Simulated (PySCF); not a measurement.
Bonds: Ti1-F2, Ti1-F3, Ti1-S4, Ti1-S8, Ti1-F20, Ti1-F21, S4-C5, S4-C6, C6-C7, C7-S8, S8-C9. C5 carries H10, H11, H12; C6 carries H13, H14; C7 carries H15, H16; C9 carries H17, H18, H19.

Computed data (PySCF 2.14.0 with density-fitted response routines): GIAO B3LYP/pcSseg-1 (pcSseg-2 on Ti) shieldings, geometry: PBE0-D3(BJ)/def2-SVP. Gas phase, equivalent nuclei averaged, one conformer, non-relativistic.

Scale: ¹³C and ¹H against TMS; ⁴⁹Ti against TiCl4; CFCl3 for ¹⁹F; ³³S vs CS2 (reference shieldings calculated alike).

```tsv
atoms	nucleus	count	δ (ppm)
H13/H14/H15/H16	¹H	4	2.51
C6/C7	¹³C	2	36.6
S4/S8	³³S	2	?
F20/F21	¹⁹F	2	328.2
H10/H11/H12/H17/H18/H19	¹H	6	?
C5/C9	¹³C	2	18.8
F2/F3	¹⁹F	2	239.6
Ti1	⁴⁹Ti	1	-1008
```

Task: Estimate the values marked ?.

Result: 
- H10/H11/H12/H17/H18/H19: 2.11 ppm, hydrogen on a carbon bonded to S
- S4/S8: -14 ppm, sulfur bonded to 2 C, Ti

Shifts are as computed, not scaled to solution data. Of 1313 compounds with measured shifts, 239 miss one by over three times the rms of a fit or turn the order of signals round; such compounds aren't used in these exercises. Unscaled 19F shifts against computed CFCl3 carry errors that often reach 10 to 50 ppm.

Cost: the B3LYP/pcSseg-1 Ti:pcSseg-2 NMR shielding run behind this (21 atoms in its input) took 56 s on 2 threads of AMD EPYC 7B13, with a peak memory of 2.7 GiB. The host was shared with other jobs.
